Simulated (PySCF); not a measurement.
**Hf(C5H4Me)F3: computed shieldings and shifts**

Hf(C5H4Me)F3, C6H7F3Hf, point group C1.

Cartesian coordinates in Å; atom numbers follow the order of the lines, from 1:
```xyz
17

Hf   -0.248   -0.501   -1.554
C     0.334    0.533    0.670
C     1.217    1.740    0.706
C    -1.084    0.522    0.577
C    -1.527   -0.825    0.574
C    -0.385   -1.658    0.667
C     0.758   -0.823    0.722
H     2.187    1.542    0.228
H     1.414    2.042    1.748
H     0.751    2.595    0.196
H    -1.720    1.404    0.498
H    -2.560   -1.162    0.494
H    -0.388   -2.748    0.670
H     1.795   -1.157    0.773
F     1.574   -0.491   -2.167
F    -1.073    1.024   -2.385
F    -1.073   -2.038   -2.358
```

GIAO calculations in PySCF on the PBE0-D3(BJ)/def2-SVP structure: isolated species, scalar relativity only through the core potential, equivalent atoms averaged; basis pcSseg-1 (def2-TZVP on Hf).

**Question.** Give the isotropic shieldings (ppm) with KT2, PBE0.

**Answer.** 
```tsv
atoms	environment	KT2	PBE0
F15/F16/F17	fluorine bonded to Hf	78.9	113.2
C2	carbon bonded to 3 C, Hf	60.8	53.6
C4/C7	carbon bonded to 2 C, Hf, H	71.0	63.2
C5/C6	carbon bonded to 2 C, Hf, H	73.8	66.3
C3	carbon bonded to C, 3 H	167.5	169.2
H12/H13	hydrogen on a carbon bonded to 2 C, Hf	24.90	24.83
H11/H14	hydrogen on a carbon bonded to 2 C, Hf	24.92	24.83
H8/H9/H10	hydrogen on a carbon bonded to C	28.80	28.88
HOMO–LUMO gap (eV)	–	4.91	6.94
```

**Question.** And the chemical shifts, against references computed in the same way?

**Answer.** 
```tsv
atoms	nucleus, reference	KT2	PBE0
F15/F16/F17	¹⁹F, CFCl3	59.7	64.0
C2	¹³C, TMS	122.4	130.8
C4/C7	¹³C, TMS	112.2	121.2
C5/C6	¹³C, TMS	109.4	118.1
C3	¹³C, TMS	15.8	15.3
H12/H13	¹H, TMS	6.28	6.44
H11/H14	¹H, TMS	6.26	6.44
H8/H9/H10	¹H, TMS	2.38	2.38
```

**Question.** Which part of the shielding of F15/F16/F17 depends on the functional?

**Answer.** Diamagnetic: KT2 472, PBE0 471 ppm; paramagnetic: KT2 -393, PBE0 -358 ppm. The diamagnetic part, set mainly by inner electrons, hardly moves; the paramagnetic part goes with low-lying magnetically allowed excitations and carries the spread.

Hf is described by an effective core potential, so it has no shielding of its own here; spin–orbit effects on the atoms bonded to it, which can be large, are absent, and the values of these neighbours are rough. The averaged F atoms aren't alike in the static structure (σ from 68 to 85 ppm); the average presumes fast exchange among these sites. Unscaled 19F shifts against computed CFCl3 carry errors that often reach 10 to 50 ppm.

Wall-clock times with 17 atoms in the input: PBE0/pcSseg-1 Hf:def2-TZVP NMR shielding, 2.7 min; KT2/pcSseg-1 Hf:def2-TZVP NMR shielding, 3 min. They ran on one thread of Intel Xeon at 2.5 GHz. This isn't a like-for-like benchmark. The hosts were shared with other jobs, which can slow a run.
